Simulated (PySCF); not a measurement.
**Ionisation energy of Bh⁸⁴⁺ by level of theory**

Bh⁸⁴⁺ [Ar] 3d5 [3d3/2^4 3d5/2^1, M_J = 5/2] → Bh⁸⁵⁺ [Ar] 3d4 [3d3/2^4, M_J = 0], as a difference of total energies. Calculation: PySCF 2.14, in an uncontracted even-tempered set (14 s from 36 bohr⁻², ratio 2.8; 13 p from 47 bohr⁻², ratio 2.8; 8 d from 47 bohr⁻², ratio 2.8; 3 f from 150 bohr⁻², ratio 3); the two-component X2C-1e Hamiltonian. Correlated levels: [Ne] frozen; the 58 highest virtual spinors dropped. "Screened" scales the spin-orbit matrix elements by Boettger's factors to mimic the two-electron term; Breit and QED terms are absent.

| method | ionisation energy (eV) |
| --- | --- |
| GHF (spin-free) | 12192.9 |
| GMP2 (spin-free) | 12192.9 |
| GHF (screened spin-orbit) | 11984.4 |
| GMP2 (screened spin-orbit) | 11984.4 |

Breit and QED terms and the two-electron picture change are absent.

The spin-free rows relax to the high-spin LS determinant and lack the spin-orbit shift.

The labels give the starting determinants; with spin-orbit coupling the two ends relaxed to ⟨J²⟩ = 8.75, ⟨L²⟩ = 7.66, ⟨S²⟩ = 2.78 and ⟨J²⟩ = 0.00, ⟨L²⟩ = 2.75, ⟨S²⟩ = 2.75.

For comparison: 11980 ± 200 eV (theoretical estimate listed by NIST; NIST Atomic Spectra Database, ionization energies).
